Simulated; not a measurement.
`F[CH2][GaH][SH]` + NH₃ → `[NH2][GaH][CH2]F` + H₂S  (ligand exchange at a Ga–S bond)

Calculated with an electronic-structure code (gas phase, PBE0-D4/def2-TZVP geometries, no zero-point term in ΔE). CCSD(T)/CBS adds triple-zeta CCSD(T) − MP2 to the extrapolated MP2 energy (def2 sets, frozen cores). This one scheme is used for every species. DFT in def2-TZVPP. B3LYP here is the variant with VWN-RPA as its local correlation; programs differ in this. For Ga outer-core shells are correlated without core-valence functions, which leaves a few kJ/mol of doubt a bond. Scalar relativity is left out up to krypton. Each species was taken in one conformer, which may not be the lowest.

| level | ΔE (kJ/mol) | difference from CCSD(T)/CBS |
| --- | --- | --- |
| PBE-D4 | 62.6 | 8.1 |
| r2SCAN-D4 | 61.7 | 7.2 |
| PBE0-D4 | 63.2 | 8.7 |
| ωB97M-V | 56.9 | 2.4 |
| B2PLYP | 54.6 | 0.1 |
| PBE | 61.0 | 6.5 |
| r2SCAN | 61.4 | 6.9 |
| B3LYP | 54.9 | 0.4 |
| HF/def2-TZVPP | 54.5 | 0.0 |
| MP2/def2-TZVPP | 55.8 | 1.3 |
| SCS-MP2/def2-TZVPP | 52.1 | -2.4 |
| CCSD(T)/def2-TZVPP | 53.8 | -0.7 |
| HF/def2-QZVPP | 52.7 | -1.8 |
| SCS-MP2/def2-QZVPP | 52.1 | -2.4 |
| MP2/CBS(def2) | 56.5 | 2.0 |
| CCSD/CBS(def2) | 53.1 | -1.4 |
| CCSD(T)/CBS | 54.5 | 0 |

Largest T1 diagnostic among the species: 0.013.

CCSD(T)/CBS has its own doubt, a few kJ/mol and more with outer-core shells, so smaller differences from it don't rank the levels.

Wall times of runs on species here (3 to 9 atoms): PBE0-D4/def2-TZVPP single point (4 runs), 0.25 to 1.7 s each; CCSD(T)/def2-TZVPP single point (4 runs), 0.3 to 69 s each. They ran on 2 to 4 threads of various AMD EPYC and Arm Neoverse processors (where recorded). Some hosts were shared, so the times are rough. The program was a development build.
